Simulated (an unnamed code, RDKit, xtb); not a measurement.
Molecule: trichloro(ethyl)silane, C₂H₅Cl₃Si, charge 0, multiplicity 1. SMILES: CC[Si](Cl)(Cl)Cl

Atoms: C1, C2, Si3, Cl4, Cl5, Cl6, H7, H8, H9, H10, H11. Bonds: C1-C2, C1-H7, C1-H8, C1-H9, C2-Si3, C2-H10, C2-H11, Si3-Cl4, Si3-Cl5, Si3-Cl6.

Optimised bond lengths (Å) and angles (degrees) at several levels: MMFF94 with RDKit; GFN2-xTB with xtb; HF/def2-TZVP with the unnamed code; r2SCAN/def2-TZVP with the unnamed code; PBE0/def2-TZVP with the unnamed code.

| coordinate | MMFF94 | GFN2-xTB | HF/def2-TZVP | r2SCAN/def2-TZVP | PBE0/def2-TZVP |
|---|---|---|---|---|---|
| C1-C2 | 1.524 | 1.529 | 1.533 | 1.531 | 1.526 |
| C1-H7 | 1.095 | 1.088 | 1.083 | 1.092 | 1.092 |
| C2-Si3 | 1.848 | 1.908 | 1.856 | 1.851 | 1.851 |
| C2-H10 | 1.097 | 1.092 | 1.087 | 1.096 | 1.096 |
| Si3-Cl4 | 2.040 | 2.025 | 2.042 | 2.043 | 2.041 |
| Si3-Cl5 | 2.039 | 2.022 | 2.043 | 2.045 | 2.042 |
| C2-C1-H7 | 110.1 | 110.3 | 110.3 | 110.6 | 110.7 |
| C2-C1-H8 | 111.5 | 110.8 | 111.4 | 111.3 | 111.4 |
| H7-C1-H8 | 107.8 | 108.3 | 107.8 | 107.8 | 107.7 |
| H8-C1-H9 | 108.0 | 108.3 | 108.0 | 107.8 | 107.7 |
| C1-C2-Si3 | 116.6 | 113.6 | 115.8 | 114.3 | 114.7 |
